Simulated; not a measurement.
Reactions of `CC[SiH2][SnH3]`.

Computed with an electronic-structure code on PBE0-D4/def2-TZVP structures; ΔE is electronic, products minus reactants. CCSD(T)/CBS adds triple-zeta CCSD(T) − MP2 to the extrapolated MP2 energy (def2 sets, frozen cores). This one scheme is used for every species. Elements past krypton have def2 core potentials. For As, I, In, Mg, Sn outer-core shells are correlated without core-valence functions, which leaves a few kJ/mol of doubt a bond. Scalar relativity is left out up to krypton. One conformer a species, not always the lowest.

```csv
reaction,HF/CBS(def2) (eV),CCSD(T)/CBS(def2) (eV)
`CC[SiH2][SnH3]` + `F[SiH2]C1C[SiH2]1` → `CC[SiH2][SiH2]F` + `[SnH3][CH]1C[SiH2]1`,0.72,0.70
`CC[SiH2][SnH3]` + H₂O → `CCO` + `[SiH3][SnH3]`,0.52,0.83
`CC[SiH2][SnH3]` + `[OH][InH][Cl]` → `CC[O][InH][Cl]` + `[SiH3][SnH3]`,0.63,0.78
`CC[SiH2][SnH3]` + `[SiH3]N[AsH2]` → `CN([SiH3])[AsH2]` + `C[SiH2][SnH3]`,0.36,0.33
`CC[SiH2][SnH3]` + `[Cl][Mg][Cl]` → `Cl[SiH2][SnH3]` + `C[CH2][Mg][Cl]`,1.46,1.32
`CC[SiH2][SnH3]` + H₂S → `CC[SiH2]S` + `[SnH4]`,-0.46,-0.29
`CC[SiH2][SnH3]` + `CCI` → `CC[SiH2]I` + `C[CH2][SnH3]`,-0.90,-0.80
`CC[SiH2][SnH3]` + `C=N` → `C=[N][SnH3]` + `CC[SiH3]`,0.25,0.40
`CC[SiH2][SnH3]` + `CCO` → `CC[O][SnH3]` + `CC[SiH3]`,-0.04,0.12
`CC[SiH2][SnH3]` + `C[O][SnH3]` → `C[SiH2][SnH3]` + `CC[O][SnH3]`,-0.28,-0.25
```

Largest T1 diagnostic: 0.015, for `[OH][InH][Cl]`.

Wall-clock times of runs on species here (3 to 14 atoms): PBE0-D4/def2-TZVP relaxation (26 runs), 0.6 to 45 s each on 2 to 4 threads, plus one NVIDIA H100 GPU for one of the runs; PBE0-D4/def2-TZVP vibrational analysis (20 runs), 0.8 s to 2.9 min each on 2 to 4 threads. They ran on various AMD EPYC, Arm Neoverse and Intel Xeon processors (where recorded). Some hosts and some GPUs were shared, so the times are rough. The program was a development build.
